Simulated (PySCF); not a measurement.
**TDDFT excited states: C5H8O2**

Species: allyl acetate, C5H8O2.
SMILES with atom numbers: `[CH2:1]=[CH:2][CH2:3][O:4][C:5]([CH3:6])=[O:7]` (hydrogens: H8, H9 on C1; H10 on C2; H11, H12 on C3; H13, H14, H15 on C6)

Level of theory: PySCF, TDDFT PBE0/def2-SVPD, vertical, gas phase, core orbitals frozen in the response. One conformer (not necessarily the lowest) at the GFN2-xTB geometry, without solvent, vibrations or thermal averaging. Torsions of this conformer, `[CH2:1]=[CH:2][CH2:3][O:4][C:5]([CH3:6])=[O:7]`: C1–C2–C3–O4 129°, C2–C3–O4–C5 -85°, C3–O4–C5–C6 180°.

Question: Predict the UV-vis stick spectrum at this level.

Answer: 

| state | λ (nm) | E (eV) | f | \|μ\| (D) | main configurations (H = HOMO, L = LUMO) |
| --- | --- | --- | --- | --- | --- |
| S1 | 208.9 | 5.94 | 0.0005 | 0.15 | H→L+1 (56%), H-1→L+1 (42%) |
| S2 | 181.6 | 6.83 | 0.038 | 1.21 | H→L (64%), H-1→L (34%) |
| S3 | 171.7 | 7.22 | 0.010 | 0.61 | H-1→L+1 (55%), H→L+1 (41%) |
| S4 | 168.4 | 7.36 | 0.025 | 0.94 | H-2→L (85%) |
| S5 | 165.0 | 7.52 | 0.087 | 1.75 | H→L+2 (80%) |
| S6 | 163.1 | 7.60 | 0.233 | 2.84 | H-1→L (46%), H→L (23%), H-2→L+1 (9%) |
| S7 | 158.7 | 7.81 | 0.0003 | 0.09 | H-1→L+2 (55%), H→L+3 (34%) |
| S8 | 152.5 | 8.13 | 0.064 | 1.45 | H→L+4 (34%), H-2→L+1 (23%), H→L+3 (19%) |

Triplets, Tamm–Dancoff:

```
state  E (eV)  λ (nm)  main configurations (H = HOMO, L = LUMO)
   T1    4.42   280.7                    H→L (65%), H-1→L (29%)
   T2    5.41   229.0                H→L+1 (51%), H-1→L+1 (46%)
   T3    6.16   201.2              H-2→L+1 (82%), H-4→L+1 (11%)
```

The lowest singlet comes at 209 nm (573 kJ/mol) in the ultraviolet; it is very weak; its leading configuration is HOMO→LUMO+1 (56%). The most intense listed level is S6 at 7.60 eV (163 nm, f = 0.233), 1.66 eV above S1. Löwdin shares by element: HOMO carbon 47% or more, oxygen 31% (atoms not listed hold the other 21%); LUMO carbon 73% or more, hydrogen 6% or more (atoms not listed hold the other 21%). Of the 8 states listed, 6 reach f = 0.01 and 1 stays under 0.0005. The oscillator strengths of these states sum to 0.459; summed over the whole spectrum of an exact calculation they would give the number of electrons, 54 (Thomas–Reiche–Kuhn). Orbital energies (eV): HOMO-3 -10.03, HOMO-2 -8.85, HOMO-1 -8.21, HOMO -7.77, LUMO -0.07, LUMO+1 0.29, LUMO+2 0.83. Only the lowest 8 singlets were computed, as vertical energies without vibronic structure.

Cost: the TDDFT PBE0/def2-SVPD run behind this (15 atoms in its input) took 24 s (wall time) on one thread (processor not recorded).
